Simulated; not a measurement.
The hassium ion Hs11+, configuration [Rn] 5f11.

Calculated with a radial shooting solver on a logarithmic mesh with Libxc functionals: Dirac Kohn-Sham, PBE, spin-unpolarised, spherical densities, point nucleus; open shells fill j = l - 1/2 first.

Energy parts (eV):
total: -1168213.79
kinetic: 1632283.18
electron-nucleus: -3185554.30
Hartree: 402667.60
exchange-correlation: -17610.27

Orbitals (lengths in bohr, moments of r in powers of bohr; r(max) is where P^2 peaks):
orbital  occ.  eigenvalue (eV)    r(max)      <r^2>       <r^4>      <r>  small-component weight
1s1/2       2        -174686.6  0.005743  0.0001582   7.715e-08  0.01044                1.90e-01
2s1/2       2        -35022.94   0.03694   0.002267   9.521e-06  0.04296                4.63e-02
2p1/2       2        -33893.28   0.02477   0.001494   5.139e-06  0.03382                4.65e-02
2p3/2       4        -25026.73   0.03612   0.002648  0.00001386  0.04655                3.59e-02
3s1/2       2        -9416.613    0.1060    0.01492   0.0003421   0.1134                1.62e-02
3p1/2       2        -8914.698   0.09702    0.01317   0.0002817   0.1055                1.61e-02
3p3/2       4        -6787.562    0.1191    0.01917   0.0005763   0.1282                1.30e-02
3d3/2       4        -6067.949   0.09033    0.01409   0.0003496   0.1095                1.29e-02
3d5/2       6        -5689.872   0.09581    0.01562   0.0004209   0.1158                1.22e-02
4s1/2       2        -2764.208    0.2348    0.06735    0.006491   0.2438                6.24e-03
4p1/2       2        -2530.361    0.2298    0.06596    0.006371   0.2402                6.12e-03
4p3/2       4        -1932.915    0.2705    0.09048     0.01184   0.2821                4.92e-03
4d3/2       4        -1587.029    0.2566    0.08650     0.01138   0.2740                4.69e-03
4d5/2       6        -1487.341    0.2673    0.09359     0.01326   0.2854                4.44e-03
4f5/2       6        -1032.619    0.2198    0.08133     0.01123   0.2652                4.09e-03
4f7/2       8        -1003.730    0.2243    0.08447     0.01205   0.2706                3.98e-03
5s1/2       2        -825.3929    0.4702     0.2638     0.09656   0.4855                2.31e-03
5p1/2       2        -724.8707    0.4770     0.2767      0.1078   0.4961                2.19e-03
5p3/2       4        -557.6669    0.5543     0.3755      0.1982   0.5786                1.72e-03
5d3/2       4        -415.6380    0.5758     0.4281      0.2672   0.6150                1.49e-03
5d5/2       6        -391.1914    0.5980     0.4629      0.3122   0.6397                1.40e-03
5f5/2       6        -224.6698    0.6514     0.6391      0.6540   0.7441                1.01e-03
5f7/2       5        -219.5988    0.6635     0.6641      0.7056   0.7587                9.74e-04
6s1/2       2        -276.2429    0.9305      1.053       1.519   0.9742                7.17e-04
6p1/2       2        -239.9090    0.9784      1.187       1.948    1.033                6.39e-04
6p3/2       4        -200.5452     1.140      1.596       3.491    1.200                4.92e-04
6d3/2       0        -153.7004     1.291      2.105       6.152    1.376                3.80e-04
6d5/2       0        -148.7026     1.337      2.247       6.987    1.422                3.60e-04
7s1/2       0        -132.5481     1.793      3.624       17.39    1.812                2.63e-04

The highest occupied level is 6p3/2 at -200.55 eV. For comparison, the ionisation energy in NIST's Atomic Spectra Database is 227 eV (theoretical). In exact Kohn-Sham theory the highest level is minus the ionisation energy, but local and semilocal functionals leave it too shallow, through self-interaction and a potential that decays too fast; potentials with the right tail come closer.

Beside tabulated values, note that spin-unpolarised runs miss the spin-polarisation part of the exchange energy of open shells.

The calculation behind this took 0.2 s (wall time) on one thread (processor not recorded).
